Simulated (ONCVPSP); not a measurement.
Pseudopotential generation for H (Z = 1): ONCV, PBEsol, scalar-relativistic.

ONCVPSP 4.0.1 was run on this input:

```
# ATOM AND REFERENCE CONFIGURATION
# atsym  z   nc   nv     iexc    psfile
  H 1.00    0    1  -116133      upf
#
#   n    l    f
    1    0    1.00
#
# PSEUDOPOTENTIAL AND OPTIMIZATION
# lmax
    1
#
#   l,   rc,      ep,       ncon, nbas, qcut
    0    1.25    0.00    4    7    5.00
    1    1.15    0.12    4    9    7.40
#
# LOCAL POTENTIAL
# lloc, lpopt,  rc(5),   dvloc0
    1    5    1.15    0.00
#
# VANDERBILT-KLEINMAN-BYLANDER PROJECTORs
# l, nproj, debl
    0    3    1.70
    1    0    2.40
#
# MODEL CORE CHARGE
# icmod, fcfact, rcfact
    0    0.00    0.00
#
# LOG DERIVATIVE ANALYSIS
# epsh1, epsh2, depsh
   -2.00    5.00    0.02
#
# OUTPUT GRID
# rlmax, drl
    6.00    0.01
#
# TEST CONFIGURATIONS
# ncnf
    1
# nvcnf
#   n    l    f
    1
    1    0    0.50
#
```

Command:

```bash
oncvpsp.x < H.dat > H.out
```

Resulting log (shortened: citation, most of the input echo, consistency checks and plot data are left out):

```
ONCVPSP  (Optimized Norm-Conservinng Vanderbilt PSeudopotential)
scalar-relativistic version 4.0.1

#   n    l    f        energy (Ha)
    1    0    1.00    -2.3269623E-01

Reference configufation results
  iterations    20
  all-electron total energy (Ha)   -4.49898245D-01

Begin loop to  construct optimized pseudo wave functions
and semi-local pseudopoentials for all angular momenta

   Wellstate for l =  0  n =  3
     eigenvalue =   1.4673
     asymptotic potential =   1.9673
     half-point radius =  4.0253

   Wellstate for l =  0  n =  3
     eigenvalue =   3.1673
     asymptotic potential =   3.6673
     half-point radius =  2.6231

Calculating optimized projector #   1

 for l=   0

    Fraction of norm inside rc  0.409247
    Optimizing pswf for qcut=   4.99 a_B^-1,  ecut=  12.44 Ha
    Residual kinetic energy error=  9.97D-04 Ha

    Energy error per electron        Cutoff
         Ha          eV             Ha
         0.01000     0.27211        6.58
         0.00100     0.02721       12.43
         0.00010     0.00272       58.78
         0.00001     0.00027       77.35

Calculating optimized projector #   2

 for l=   0

    Fraction of norm inside rc  0.100496
    Optimizing pswf for qcut=   4.99 a_B^-1,  ecut=  12.44 Ha
    Residual kinetic energy error=  1.63D-03 Ha

    Energy error per electron        Cutoff
         Ha          eV             Ha
         0.01000     0.27211        7.75
         0.00100     0.02721       13.61
         0.00010     0.00272       27.13
         0.00001     0.00027       62.48

Calculating optimized projector #   3

 for l=   0

    Fraction of norm inside rc  0.114585
    Optimizing pswf for qcut=   4.99 a_B^-1,  ecut=  12.44 Ha
    Residual kinetic energy error=  5.66D-03 Ha

    Energy error per electron        Cutoff
         Ha          eV             Ha
         0.01000     0.27211       10.44
         0.00100     0.02721       18.30
         0.00010     0.00272       29.47
         0.00001     0.00027       72.58

   Wellstate for l =  1  n =  2
     eigenvalue =   0.1200
     asymptotic potential =   0.6200
     half-point radius =  8.4363

Calculating optimized projector #   1

 for l=   1

    Fraction of norm inside rc  0.008828
    Optimizing pswf for qcut=   7.39 a_B^-1,  ecut=  27.30 Ha
    Residual kinetic energy error=  9.24D-08 Ha

    Energy error per electron        Cutoff
         Ha          eV             Ha
         0.01000     0.27211        0.75
         0.00100     0.02721        2.16
         0.00010     0.00272        5.75
         0.00001     0.00027       12.33

Construct Vanderbilt / Kleinmman-Bylander projectors

B matrix Hermiticity error, ll=   0
   1   2   -2.7456E-05
   1   3   -5.7278E-05
   2   3   -3.0326E-05

  Orthonormal projector coefficients  1.1388E+02 -1.1495E+00 -6.6587E-01

Pseudoatom total energy   -0.449192

Diagnostic tests using Vanderbilt-Kleinman-Bylander pseudopotentials
  1 or more projectors used as specified by nproj input data

   l    rcore       rmatch      e in        delta e   norm test  slope test

   0   1.2512710   1.2892623  -0.2326962  -0.0000014   1.0000119   1.0000254
   0   1.2512710   1.2892623   1.4673038   0.0000001   1.0000659   1.0000659
   0   1.2512710   1.2892623   3.1673038   0.0000356   1.0000977   1.0000977

   1   1.1507464   1.1856856   0.1200000   0.0000017   1.0000002   1.0000002

 Testing for bound ghosts
   n   l    E NL Schr. Eq   E Basis Diag.   E Cutoff

   1   0       -0.232698       -0.198221    166.60

 Testing for highly-localized positive-energy ghosts
       l    <radius>/rc     E Basis Diag.   E Cutoff

       0        0.411435      187.034833    166.60  WARNING - GHOST(+)

Test configuration 0

   n   l     f        eae           eps        diff
   1   0  1.0000   -0.23269623   -0.23269764   -1.41D-06

    Total energies and differences
      AE_ref= -4.49898245D-01  AE_tst= -4.49898245D-01  dif=  0.00D+00
      PS_ref= -4.49191991D-01  PS_tst= -4.49191991D-01  dif= -3.33D-16
      PSP excitation error=  3.33D-16

Test configuration 1

   n   l     f        eae           eps        diff
   1   0  0.5000   -0.45654404   -0.45596217    5.82D-04

    Total energies and differences
      AE_ref= -4.49898245D-01  AE_tst= -2.78739186D-01  dif=  1.71D-01
      PS_ref= -4.49191991D-01  PS_tst= -2.78146233D-01  dif=  1.71D-01
      PSP excitation error=  1.13D-04
```

The run took about 1.1 s on one core of a shared server CPU.
